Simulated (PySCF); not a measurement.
HCl₃OZr, charge -1, doublet, at the geometry of the source list (the multiplicity is a formal guess) (core potentials on Zr) (in this run its highest filled SCF level lies above zero, so its values depend strongly on the basis, on diffuse functions most of all). Base run: DF-B3LYP/def2-SV(P) in PySCF.

The PySCF input:
```python
from pyscf import gto, scf, dft

mol = gto.Mole()
mol.atom = '''
    Zr    0.25720000   -0.08060000   -0.01270000
    Cl    2.11810000    0.96760000   -0.76260000
    Cl    0.94790000   -0.88680000    1.98810000
    Cl    0.23350000   -1.95650000   -1.27910000
    O    -1.32390000    0.82400000    0.01340000
    H    -2.23280000    1.13230000    0.05270000
'''
mol.basis = 'def2-sv(p)'
mol.ecp = {'Zr': 'def2-sv(p)'}
mol.charge = -1
mol.spin = 1
mol.verbose = 4
mol.build()

mf = dft.UKS(mol)
mf.xc = 'b3lyp'
mf = mf.density_fit(auxbasis='def2-universal-jkfit')
mf.kernel()
mf.analyze()
```

Each row names what was changed in the base input (with any setting that the change needs).

| change | ΔE vs base (eV) | <S^2> | SCF cycles | outcome |
|---|---|---|---|---|
| base | 0.00 | 0.751 | 26 | converged |
| charge = -2; multiplicity = 1 | 4.75 | 0.000 | 36 | converged |
| reference = restricted open-shell | 0.06 | 0.750 | 40 | converged |
| charge = 0; multiplicity = 3 | 5.27 | 2.004 | 27 | converged |
| charge = 1; multiplicity = 2 | 10.47 | 0.760 | 19 | converged |
| charge = -1; multiplicity = 6 | - | - | 50 | not converged |
| charge = 0; multiplicity = 3; reference = restricted open-shell | ___ | 2.000 | 22 | converged |
| charge = 1; multiplicity = 2; reference = restricted open-shell | ___ | 0.750 | 17 | converged |
| charge = -1; multiplicity = 4 | 6.18 | 3.754 | 32 | converged |
| charge = 0; multiplicity = 1 | -0.45 | 0.000 | 10 | converged |

Task: What belongs in the gaps?

Result: 
- charge = 0; multiplicity = 3; reference = restricted open-shell, ΔE vs base (eV): 5.31
- charge = 1; multiplicity = 2; reference = restricted open-shell, ΔE vs base (eV): 10.52

Open shells are given as the SCF converged; they aren't shown to be the lowest states, and a large step between rows can be another state.

All states are at the same geometry, not relaxed at this level, so the differences are vertical. Another spin state of an ion may lie lower. Anions depend strongly on diffuse functions, and one that lies above the neutral species isn't bound at this level and geometry, though it may be bound at its own relaxed geometry. A row whose <S^2> is well above S(S+1) is a mixture of spin states.
